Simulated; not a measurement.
A set of 12 reactions (isomerisation), with CCSD(T)/CBS values in kJ/mol:

```csv
reaction,ΔE
`C=C(O)[SiH2]C=O` → `C=C=C(O)[SiH2]O`,-93.0
`C=C[SiH]([SiH3])[SiH3]` → `C[SiH2]C1[SiH2][SiH2]1`,6.4
`CB(N)F` → `CNBF`,81.7
`C=C(C)NC=N` → `CNCC=C=N`,98.1
`CB1OC1C` → `B/C(O)=C/C`,123.0
`O[SiH2]B(O)F` → `OB(F)O[SiH3]`,-155.2
`O[SiH2]B(O)F` → `O[SiH2]OBF`,-139.1
`C[Si@H]1C[C@H]1F` → `CC(C)[Si]F`,-168.7
`CCOC=O` → `CO/C=C/O`,143.4
`COB(C)N` → `COBCN`,196.5
`O[Si]1([SiH3])CC1` → `O/C=C/[SiH2][SiH3]`,106.8
`N[SiH]1N=C1F` → `N[Si]1(F)C=N1`,-173.2
```

Isolated molecules relaxed with PBE0-D4/def2-TZVP; ΔE leaves out vibrations. CCSD(T)/CBS adds triple-zeta CCSD(T) − MP2 to the extrapolated MP2 energy (def2 sets, frozen cores). This one scheme is used for every species. Double bonds are as drawn, so ΔE can hold a change between cis and trans. DFT in def2-TZVPP. B3LYP here is the variant with VWN-RPA as its local correlation; programs differ in this. Each species was taken in one conformer, which may not be the lowest. Close contacts that the SMILES don't draw, and that count in the energies: H···Si 1.62 Å in `C[SiH2]C1[SiH2][SiH2]1`.

(1) Give the mean, mean absolute and largest difference (level minus CCSD(T)/CBS, kJ/mol) for: PBE-D4, r2SCAN-D4, B3LYP-D4, ωB97M-V, B2PLYP, r2SCAN, PBE0, B3LYP, MP2/def2-TZVPP, CCSD/def2-TZVPP, HF/def2-QZVPP, MP2/def2-QZVPP, HF/CBS(def2), CCSD/CBS(def2). (Estimate.)

The largest T1 diagnostic in the set is 0.015, for `C=C(O)[SiH2]C=O` (customary mark 0.02).

CCSD(T)/CBS is a level of theory with its own doubt, and the functionals carry their triple-zeta basis error, so these figures describe this set and don't rank the functionals.

Results:

(1) The program gave:
```
          level  mean  mean absolute  largest
         PBE-D4   7.9           11.3     30.9
      r2SCAN-D4   5.9            6.3     30.2
       B3LYP-D4   0.9            5.0    -13.8
        ωB97M-V   0.8            4.8    -20.0
         B2PLYP   1.2            4.1      9.7
         r2SCAN   6.0            6.3     30.9
           PBE0   6.5            7.5     26.1
          B3LYP   1.6            6.9     21.3
 MP2/def2-TZVPP   0.9            6.2    -14.0
CCSD/def2-TZVPP  -0.2            3.2      6.5
  HF/def2-QZVPP  -4.2           15.6     48.9
 MP2/def2-QZVPP   0.3            6.6    -15.5
   HF/CBS(def2)  -4.3           15.6     48.9
 CCSD/CBS(def2)  -0.8            1.9      4.3
```

Wall-clock times of runs on species here (8 to 15 atoms): PBE-D4/def2-TZVPP single point (23 runs), 1.6 to 7.5 s each on 2 to 4 threads, plus one NVIDIA H100 GPU for 2 of the runs; r2SCAN-D4/def2-TZVPP single point (23 runs), 2.5 to 18 s each on 2 to 4 threads, plus one NVIDIA H100 GPU for 2 of the runs; MP2/def2-QZVPP single point (22 runs), 3.2 to 42 s each on 2 to 4 threads, plus one NVIDIA H100 GPU for 3 of the runs; CCSD(T)/def2-TZVPP single point (23 runs), 3.1 s to 18 min each on 2 to 4 threads, plus one NVIDIA H100 GPU for 5 of the runs. They ran on various AMD EPYC, Arm Neoverse and Intel Xeon processors (where recorded). Some hosts and some GPUs were shared, and the program was a development build.
